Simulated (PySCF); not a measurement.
C₄H₁₁Al, singlet, at a GFN2-xTB geometry (such geometries of metal compounds can be far from the true shape); PySCF with HF/6-31G, IEF-PCM(dichloromethane).

The PySCF input:
```python
from pyscf import gto, scf, solvent

mol = gto.M(
    atom='''
Al   -0.249109   -0.225418    1.012341
H    -1.186581   -1.397978    1.410979
C     0.117239    1.221832    2.325326
H     1.184262    1.461365    2.411049
H    -0.222014    0.933324    3.327800
H    -0.386502    2.166406    2.088614
C     0.444717   -0.367750   -0.883217
C     0.344854    0.943800   -1.677287
C    -0.378739   -1.480819   -1.551147
H     1.503274   -0.677794   -0.927433
H     0.744676    0.828223   -2.686246
H    -0.693719    1.265039   -1.759146
H     0.903314    1.736556   -1.178710
H    -0.331047   -2.394255   -0.952505
H    -0.018116   -1.705881   -2.555811
H    -1.427557   -1.186948   -1.621078
''',
    basis='6-31g',
    charge=0,
    spin=0,
    verbose=4,
)

mf = scf.RHF(mol)
mf = mf.PCM()
mf.with_solvent.method = 'IEF-PCM'
mf.with_solvent.eps = 8.93
mf.kernel()
mf.analyze()
```

The log (banner, timings and long lists left out):

```
PySCF version 2.14.0

[INPUT] verbose = 4
[INPUT] num. atoms = 16
[INPUT] num. electrons = 48
[INPUT] charge = 0
[INPUT] spin (= nelec alpha-beta = 2S) = 0
[INPUT] symmetry False subgroup None
[INPUT] Mole.unit = angstrom
[INPUT] Symbol           X                Y                Z      unit          X                Y                Z       unit  Magmom
[...]
nuclear repulsion = 214.4056042451
number of shells = 49
number of NR pGTOs = 178
number of NR cGTOs = 71
basis = 6-31g
ecp = {}

******** <class 'pyscf.solvent._attach_solvent.PCMRHF'> ********
method = PCMRHF
initial guess = minao
damping factor = 0
level_shift factor = 0
DIIS = <class 'pyscf.scf.diis.CDIIS'>
diis_start_cycle = 1
diis_space = 8
diis_damp = 0
SCF conv_tol = 1e-09
SCF conv_tol_grad = None
SCF max_cycles = 50
direct_scf = True
direct_scf_tol = 1e-13
******** <class 'pyscf.solvent.pcm.PCM'> (In testing) ********

WARN: PCM is an experimental feature. It is still in testing.
Features and APIs may be changed in the future.

lebedev_order = 29 (302 grids per sphere)
eps = 8.93
frozen = False
Set gradient conv threshold to 3.16228e-05
Initial guess from minao.
PCM E_diel = -0.000623655362791911
Solvent Energy = -0.000623655362791911
init E= -400.061811925951
[...]
PCM E_diel = -0.00505122775038585
Solvent Energy = -0.00505122775038585
cycle= 1 E= -399.650938200782  delta_E= 0.411  |g|= 0.291  |ddm|= 3.07
[...]
PCM E_diel = -0.00617248935026387
Solvent Energy = -0.00617248935026387
cycle= 2 E= -399.68809664015  delta_E= -0.0372  |g|= 0.0729  |ddm|= 0.444
[...]
PCM E_diel = -0.00654603654301585
Solvent Energy = -0.00654603654301585
cycle= 3 E= -399.690875703073  delta_E= -0.00278  |g|= 0.0225  |ddm|= 0.165
[...]
PCM E_diel = -0.0066397495288005
Solvent Energy = -0.0066397495288005
cycle= 4 E= -399.691038243661  delta_E= -0.000163  |g|= 0.00304  |ddm|= 0.0297
[...]
PCM E_diel = -0.00667236704879964
Solvent Energy = -0.00667236704879964
cycle= 5 E= -399.691044277389  delta_E= -6.03e-06  |g|= 0.000492  |ddm|= 0.0117
[...]
PCM E_diel = -0.00667485638953255
Solvent Energy = -0.00667485638953255
cycle= 6 E= -399.691044414809  delta_E= -1.37e-07  |g|= 0.000188  |ddm|= 0.00129
[...]
PCM E_diel = -0.00667617799781941
Solvent Energy = -0.00667617799781941
cycle= 7 E= -399.691044437251  delta_E= -2.24e-08  |g|= 4.29e-05  |ddm|= 0.000581
[...]
PCM E_diel = -0.00667632012348102
Solvent Energy = -0.00667632012348102
cycle= 8 E= -399.691044439003  delta_E= -1.75e-09  |g|= 1.1e-05  |ddm|= 0.000179
[...]
PCM E_diel = -0.00667635102816496
Solvent Energy = -0.00667635102816496
cycle= 9 E= -399.69104443908  delta_E= -7.73e-11  |g|= 3.97e-06  |ddm|= 2.51e-05
[...]
PCM E_diel = -0.00667635471683014
Solvent Energy = -0.00667635471683014
Extra cycle  E= -399.69104443909  delta_E= -9.55e-12  |g|= 1.76e-06  |ddm|= 7.71e-06
converged SCF energy = -399.69104443909
**** SCF Summaries ****
Total Energy =                        -399.691044439089637
Nuclear Repulsion Energy =             214.405604245099966
One-electron Energy =                 -974.101031981615961
Two-electron Energy =                  360.011059652143047
Two-electron Coulomb Energy =          402.806194747683037
DFT Exchange-Correlation Energy =      -42.795135095539990
HOMO-LUMO gap [eV] =                    11.682474810981052
**** MO energy ****
[...]
 ** Mulliken pop on meta-lowdin orthogonal AOs  **
 ** Mulliken pop  **
 ** Mulliken atomic charges  **
charge of    0Al =      0.78812
charge of    1H =     -0.20789
charge of    2C =     -0.61293
charge of    3H =      0.10643
charge of    4H =      0.10526
charge of    5H =      0.10939
charge of    6C =     -0.33006
charge of    7C =     -0.28140
charge of    8C =     -0.28242
charge of    9H =      0.08409
charge of   10H =      0.08677
charge of   11H =      0.08475
charge of   12H =      0.08876
charge of   13H =      0.08958
charge of   14H =      0.08609
charge of   15H =      0.08547
Dipole moment(X, Y, Z, Debye):  0.55794,  0.66387,  0.07075
```
